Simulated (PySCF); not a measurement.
# The potential of point charges around `[H]/N=C(/C)CNC=O`

Species: `[H]/N=C(/C)CNC=O`. Coordinates (GFN2-xTB, Å) and charges (e) from the PBE0/pcSseg-1 density (PySCF):

```json
{"atom": "C1", "x": "-2.280", "y": "-0.369", "z": "-0.182", "Mulliken": "-0.2025", "IAO": "-0.4458", "Hirshfeld": "-0.1200", "ESP-fitted": "-0.5927"}
{"atom": "C2", "x": "-0.948", "y": "0.043", "z": "0.353", "Mulliken": "-0.1389", "IAO": "+0.1877", "Hirshfeld": "+0.0950", "ESP-fitted": "+0.6224"}
{"atom": "N3", "x": "-0.860", "y": "0.462", "z": "1.532", "Mulliken": "-0.3166", "IAO": "-0.4521", "Hirshfeld": "-0.2449", "ESP-fitted": "-0.8011"}
{"atom": "C4", "x": "0.204", "y": "-0.101", "z": "-0.629", "Mulliken": "+0.0703", "IAO": "-0.2084", "Hirshfeld": "-0.0228", "ESP-fitted": "+0.0352"}
{"atom": "N5", "x": "1.392", "y": "0.604", "z": "-0.205", "Mulliken": "-0.5105", "IAO": "-0.3386", "Hirshfeld": "-0.0977", "ESP-fitted": "-0.4708"}
{"atom": "C6", "x": "2.525", "y": "-0.043", "z": "0.133", "Mulliken": "+0.4042", "IAO": "+0.3062", "Hirshfeld": "+0.1339", "ESP-fitted": "+0.4238"}
{"atom": "O7", "x": "2.680", "y": "-1.236", "z": "0.088", "Mulliken": "-0.4291", "IAO": "-0.4799", "Hirshfeld": "-0.2801", "ESP-fitted": "-0.4883"}
{"atom": "H8", "x": "-2.579", "y": "0.296", "z": "-0.991", "Mulliken": "+0.1276", "IAO": "+0.1520", "Hirshfeld": "+0.0492", "ESP-fitted": "+0.1436"}
{"atom": "H9", "x": "-3.021", "y": "-0.323", "z": "0.610", "Mulliken": "+0.1378", "IAO": "+0.1711", "Hirshfeld": "+0.0514", "ESP-fitted": "+0.1843"}
{"atom": "H10", "x": "-2.227", "y": "-1.381", "z": "-0.578", "Mulliken": "+0.1277", "IAO": "+0.1532", "Hirshfeld": "+0.0516", "ESP-fitted": "+0.1406"}
{"atom": "H11", "x": "0.080", "y": "0.708", "z": "1.841", "Mulliken": "+0.1532", "IAO": "+0.2377", "Hirshfeld": "+0.0918", "ESP-fitted": "+0.3549"}
{"atom": "H12", "x": "-0.109", "y": "0.242", "z": "-1.620", "Mulliken": "+0.1357", "IAO": "+0.1498", "Hirshfeld": "+0.0496", "ESP-fitted": "+0.0402"}
{"atom": "H13", "x": "0.480", "y": "-1.159", "z": "-0.696", "Mulliken": "+0.1693", "IAO": "+0.1887", "Hirshfeld": "+0.0548", "ESP-fitted": "+0.0928"}
{"atom": "H14", "x": "1.339", "y": "1.608", "z": "-0.133", "Mulliken": "+0.1954", "IAO": "+0.2741", "Hirshfeld": "+0.1398", "ESP-fitted": "+0.2836"}
{"atom": "H15", "x": "3.318", "y": "0.657", "z": "0.455", "Mulliken": "+0.0765", "IAO": "+0.1045", "Hirshfeld": "+0.0481", "ESP-fitted": "+0.0317"}
```

Points outside the species (Å): A (-6.2, 0.7, -0.9); B (-1.2, -4.9, 6.4); C (1.4, 6.7, -0.2).

Problem. Find the potential V = 14.3996 V·Å × Σ q/r of each set of charges at these points.

Solution. In volts:

```tsv
point	nearest atom	distance (Å)	Mulliken	IAO	Hirshfeld	ESP-fitted
A	H8	3.64	+0.255	+0.152	+0.095	+0.084
B	N3	7.25	-0.121	-0.131	-0.083	-0.125
C	H14	5.09	+0.059	+0.213	+0.143	+0.228
```

Problem. How far are the other sets from the ESP-fitted one at these points?

Solution. Root-mean-square difference: IAO 0.040 V, Hirshfeld 0.055 V, Mulliken 0.139 V. The ESP scheme fits charges at the nuclei, held to the total charge, to the electrostatic potential on points at 1.4 to 2.0 times the van der Waals radii.

Problem. What energy would a point charge of -1 e have at C in the field of the ESP charges, leaving out polarisation?

Solution. -0.228 eV = -22.0 kJ/mol, an attraction.

One conformer (not necessarily the lowest) at the GFN2-xTB geometry, without solvent, vibrations or thermal averaging.

Shape of the structure used: `[H]/[N:3]=[C:2](/[CH3:1])[CH2:4][NH:5][CH:6]=[O:7]`: C1–C2–C4–N5 166°, C2–C4–N5–C6 114°, C4–N5–C6–O7 2°.

Run time: the PBE0/pcSseg-1 NMR shielding run behind this (15 atoms in its input) needed 12 s of wall time on one thread of AMD EPYC 9R45, with a peak memory of 0.72 GiB. The host was shared with other jobs, which can slow a run.
